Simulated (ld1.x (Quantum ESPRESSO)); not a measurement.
## Logarithmic derivatives: Cr (Z = 24), PAW

```
Element                 : Cr
Generator               : ld1.x (Quantum ESPRESSO) 7.5
Type                    : PAW
Functional              : Wu–Cohen
Relativity              : scalar-relativistic
Frozen core             : [Ne]
Valence charge          : 14
Reference configuration : 3s2 3p6 3d5 4s1 4p0
Partial waves           : 3s (bound): rcut 1.20, rcutus 1.40 bohr; 4s (bound): rcut 1.20, rcutus 1.40 bohr; 3p (bound): rcut 1.70, rcutus 2.00 bohr; 4p (bound, empty): rcut 1.70, rcutus 2.00 bohr; 3d (bound): rcut 1.60, rcutus 1.80 bohr; 3d channel at 3.35 Ry: rcut 1.60, rcutus 1.80 bohr
Local potential         : all-electron potential smoothed inside 1.35 bohr (lloc = -1)
Core correction         : a·sin(br)/r model core, default radius (ld1.x builds one for every PAW set, though the input has nlcc=.false.)
Augmentation charge     : BG, radius 1.10 bohr
```

The phase is arctan(r·u′/u) with u = r·R(r), unwrapped; energies in Ry, scanned from -7 to 5 Ry. A pole is an energy at which the radial function vanishes at the test radius. The pseudo phase is shifted by a multiple of π to meet the all-electron one at the reference energy, and phase errors are pseudo minus all-electron; the curves can meet again beyond the range given. Levels narrower than the energy grid can be missing from the lists of poles.

```json
{"channel": "s", "radius (bohr)": "2.21", "reference energy (Ry)": "-0.29", "poles, all-electron": "-5.36, 4.09", "poles, pseudo": "-5.36, 4.10", "unbroken range about the reference energy with phases within 0.05 rad": "the whole range", "phase error 1 Ry above the reference energy (rad)": "+0.000"}
{"channel": "p", "radius (bohr)": "2.21", "reference energy (Ry)": "-0.07", "poles, all-electron": "-3.21", "poles, pseudo": "-3.20, -0.22, 1.08", "unbroken range about the reference energy with phases within 0.05 rad": "-0.1 to 0.1", "phase error 1 Ry above the reference energy (rad)": "-1.868"}
{"channel": "d", "radius (bohr)": "2.21", "reference energy (Ry)": "-0.22", "poles, all-electron": "0.23", "poles, pseudo": "0.23", "unbroken range about the reference energy with phases within 0.05 rad": "the whole range", "phase error 1 Ry above the reference energy (rad)": "-0.002"}
```

The ghost test of this file was not conclusive. Its overlap operator is not positive definite in a basis up to 400 Ry (lowest eigenvalue p -468.28), so the file is unfit for use: the generalised eigenproblem breaks down once the basis is large enough, and its test numbers describe a broken file.

Phases in the d channel:

```tsv
E (Ry)	all-electron	pseudo
-7.00	1.402	1.402
-6.48	1.395	1.395
-5.96	1.388	1.388
-5.44	1.380	1.379
-4.92	1.370	1.370
-4.40	1.359	1.358
-3.88	1.345	1.345
-3.36	1.328	1.328
-2.84	1.306	1.306
-2.32	1.277	1.276
-1.80	1.232	1.231
-1.28	1.150	1.149
-0.76	0.920	0.918
-0.24	-0.761	-0.761
0.28	-1.600	-1.601
0.80	-1.777	-1.778
1.32	-1.902	-1.904
1.84	-2.060	-2.063
2.36	-2.352	-2.355
2.88	-3.011	-3.013
3.40	-3.846	-3.846
3.92	-4.256	-4.257
4.44	-4.441	-4.444
4.96	-4.542	-4.548
```

The run behind this took 3 s on one thread (processor not recorded).
